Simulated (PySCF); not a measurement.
Species: C4H5F3S.
Z-matrix (Å and degrees, GFN2-xTB geometry), rows numbered from 1:
```
F 
C   1  1.3369
F   2  1.3272  1  107.57
F   2  1.3366  1  106.49  3  -115.39
S   2  1.8232  1  112.29  3   122.02
C   5  1.8006  2   97.06  1    65.88
C   6  1.4977  5  119.06  2   -76.57
C   7  1.4941  6   60.08  5  -106.58
H   6  1.0808  5  111.95  2    70.85
H   7  1.0793  6  117.23  8  -109.66
H   7  1.0792  6  118.06  8   108.14
H   8  1.0790  6  117.50  7   109.70
H   8  1.0788  6  117.63  7  -108.09
```

Computed, not measured: PySCF, TDDFT CAM-B3LYP/def2-SVPD, vertical, gas phase, core orbitals frozen in the response.

Each state is given a Gaussian of 0.4 eV full width at half maximum, with ε(max) = 2.175×10⁸ f / Δν̃ (Δν̃ the width in cm⁻¹). The width is an assumption, not a result. The curve ends short of the highest state used, and states not computed would add to its high-energy end.

| E (eV) | ε (L mol⁻¹ cm⁻¹) |
| --- | --- |
| 5.01 | 0 |
| 5.06 | 0 |
| 5.11 | 0 |
| 5.16 | 1 |
| 5.22 | 2 |
| 5.27 | 4 |
| 5.32 | 7 |
| 5.37 | 11 |
| 5.43 | 18 |
| 5.48 | 23 |
| 5.53 | 27 |
| 5.58 | 30 |
| 5.64 | 30 |
| 5.69 | 27 |
| 5.74 | 22 |
| 5.79 | 17 |
| 5.85 | 11 |
| 5.90 | 7 |
| 5.95 | 4 |
| 6.00 | 2 |
| 6.05 | 1 |
| 6.11 | 0 |
| 6.16 | 0 |
| 6.21 | 0 |
| 6.26 | 0 |
| 6.32 | 0 |
| 6.37 | 0 |
| 6.42 | 0 |
| 6.47 | 0 |
| 6.53 | 0 |
| 6.58 | 1 |
| 6.63 | 2 |
| 6.68 | 5 |
| 6.73 | 12 |
| 6.79 | 35 |
| 6.84 | 77 |
| 6.89 | 154 |
| 6.94 | 282 |
| 7.00 | 523 |
| 7.05 | 797 |
| 7.10 | 1120 |
| 7.15 | 1460 |
| 7.21 | 1832 |
| 7.26 | 2079 |
| 7.31 | 2267 |
| 7.36 | 2426 |
| 7.42 | 2644 |
| 7.47 | 2897 |
| 7.52 | 3236 |
| 7.57 | 3658 |
| 7.62 | 4145 |
| 7.68 | 4777 |
| 7.73 | 5310 |
| 7.78 | 5803 |
| 7.83 | 6198 |
| 7.89 | 6437 |

Task: Locate the maxima and give the states behind the curve.

Result: 221 nm (5.61 eV), ε about 30, made up of S1 (100%) (ε in L mol⁻¹ cm⁻¹; maxima over ε = 5, shares over 10%). At its high-energy end, 7.89 eV, the curve is still rising (ε about 6400, from S4 and S5). The states used: S1 5.61 eV (f 0.0004); S2 7.26 eV (f 0.025); S3 7.56 eV (f 0.023); S4 7.74 eV (f 0.035); S5 7.96 eV (f 0.069); S6 8.16 eV (f 0.0095); S7 8.19 eV (f 0.0040); S8 8.49 eV (f 0.016).

Task: What would ε be at 5.61 eV, the highest of these maxima, with half the width (0.2 eV)?

Result: About 60.7 L mol⁻¹ cm⁻¹ against 30.3, a factor of about 2.00; a lone state at its own centre would give exactly 2.

Task: On this curve, what absorbance would a 10⁻⁴ mol/L sample give at 222 nm over a 1 cm path?

Result: 222 nm is 5.585 eV, where ε is about 30 L mol⁻¹ cm⁻¹, so A = ε c l ≈ 0.003 (Beer–Lambert, with the gas-phase spectrum and the assumed width).

Task: Coming from long wavelengths, where does ε first pass 100 L mol⁻¹ cm⁻¹?

Result: At about 181 nm (6.86 eV), 1.25 eV above S1.

On an Arm Neoverse V1 with one thread, no GPU, shared host, this took 47 s.

One conformer stands for the species.
